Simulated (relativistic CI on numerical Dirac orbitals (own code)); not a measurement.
**Calculated levels, Th²⁸⁺**

Method of calculation: Dirac-Coulomb-Breit CI, separate exchange-only KLI orbitals for each configuration, a model potential for QED, unscaled Slater integrals (own radial code, finite nucleus).

CI space (outside the closed core [Kr] 4d10): 4f14.5s2, 4f14.5s.5p, 4f14.5s.5d, 4f14.5s.5f, 4f13.5s2.5p, 4f14.5p.5d, 4f14.5s.5g, 4f13.5s2.5d, 4f14.5p2, 4f13.5p3, 4f13.5p2.5d, 4f14.5d2, 4f13.5p.5d2, 4f13.5d3, 4f14.5f2, 4f13.5p.5f2, 4f13.5d.5f2. Double excitations out of closed p, d and f shells are left out; levels of such configurations are missing from the list, as are those of other unlisted configurations, and high levels can miss mixing partners.

```
No.  Configuration  Term  J   E (eV)    %  Lifetime (s)
  1       4f14.5s2    1S  0    0.000   99              
  2     4f14.5s.5p   3P°  0   56.044  100              
  3     4f14.5s.5p   3P°  1   60.699   76      7.46e-11
  4     4f14.5s.5p   3P°  2  118.073  100      8.77e-07
  5       4f14.5p2    3P  0  128.447   70      1.07e-11
  6     4f14.5s.5p   1P°  1  128.668   76      2.19e-12
  7    4f13.5s2.5p    3D  3  176.877   58      9.46e-08
  8    4f13.5s2.5p    3G  4  177.387   43      3.09e-01
  9       4f14.5p2    3P  1  185.976  100      2.74e-12
 10    4f13.5s2.5p    3G  3  186.599   76      2.24e-06
 11       4f14.5p2    1D  2  186.863   59      5.10e-12
 12    4f13.5s2.5p    3F  2  187.898   39      5.32e-11
 13     4f14.5s.5d    3D  1  222.112  100      1.34e-12
 14     4f14.5s.5d    3D  2  224.086   80      1.29e-12
 15     4f14.5s.5d    3D  3  233.541   99      3.08e-12
 16     4f14.5s.5d    1D  2  236.266   55      3.95e-12
 17    4f13.5s2.5p    3G  5  238.618   99      8.10e-07
 18    4f13.5s2.5p    1D  2  239.423   47      4.01e-11
 19    4f13.5s2.5p    1F  3  240.381   43      4.11e-10
 20    4f13.5s2.5p    3F  4  241.598   72      7.52e-07
 21    4f13.5s2.5p    3D  1  247.141   99      8.21e-10
 22    4f13.5s2.5p    3G  4  248.990   53      7.86e-07
 23    4f13.5s2.5p    3F  2  250.154   56      3.69e-10
 24    4f13.5s2.5p    3F  3  251.085   49      3.39e-08
 25       4f14.5p2    3P  2  252.410   45      1.24e-12
 26       4f14.5p2    1S  0  254.783   70      1.69e-12
 27     4f14.5p.5d   3F°  2  281.680   76      1.65e-11
 28     4f14.5p.5d   3D°  1  291.988   54      9.96e-13
 29     4f14.5p.5d   3F°  3  298.514   56      4.34e-12
 30     4f14.5p.5d   3P°  2  298.684   47      2.84e-12
 31    4f13.5s2.5d   3P°  2  341.503   68      1.34e-12
 32    4f13.5s2.5d   3H°  5  343.004   51      1.32e-12
 33    4f13.5s2.5d   3F°  3  344.375   42      1.30e-12
 34    4f13.5s2.5d   3G°  4  345.110   44      1.30e-12
 35     4f14.5p.5d   3F°  3  345.936   31      1.75e-12
 36     4f14.5p.5d   3D°  2  346.974   45      1.12e-12
 37     4f14.5p.5d   3P°  0  349.428  100      9.98e-13
 38     4f14.5p.5d   3P°  1  350.325   65      9.59e-13
 39     4f14.5p.5d   3F°  4  351.368   70      1.05e-10
 40    4f13.5s2.5d   3P°  1  352.241   60      1.59e-12
 41    4f13.5s2.5d   3H°  4  352.459   84      1.34e-12
 42    4f13.5s2.5d   3F°  2  353.457   60      1.38e-12
 43    4f13.5s2.5d   3H°  6  353.918   99      2.99e-12
 44    4f13.5s2.5d   1D°  2  354.561   75      2.70e-12
 45    4f13.5s2.5d   3G°  3  355.195   70      1.35e-12
```

Energies count from the lowest computed level; ° marks odd parity; lifetimes are radiative, by E1, M1, E2, M2, E3 decay to levels of this space only; some are left blank where a channel outside the calculation adds to the decay or the decay crosses a small, uncertain gap.

The mean weight of the leading LS term, summed over parents, in these 45 levels is 68 %, and that of the leading jj configuration (from the same eigenvectors) 94 %, so jj coupling describes them better and the LS labels are nominal.

At this charge energies of transitions that change n are usually good to better than 1 %, and those within a shell (Δn = 0) to a few per cent.

LS names give the leading component of a level, which can be under half, so a name can repeat, a term be missing and a line seem to break the LS rules.

Run time: the calculation behind this took 2 s (wall time) on one thread of Intel Xeon 6975P-C (Granite Rapids). The host was shared with other jobs.
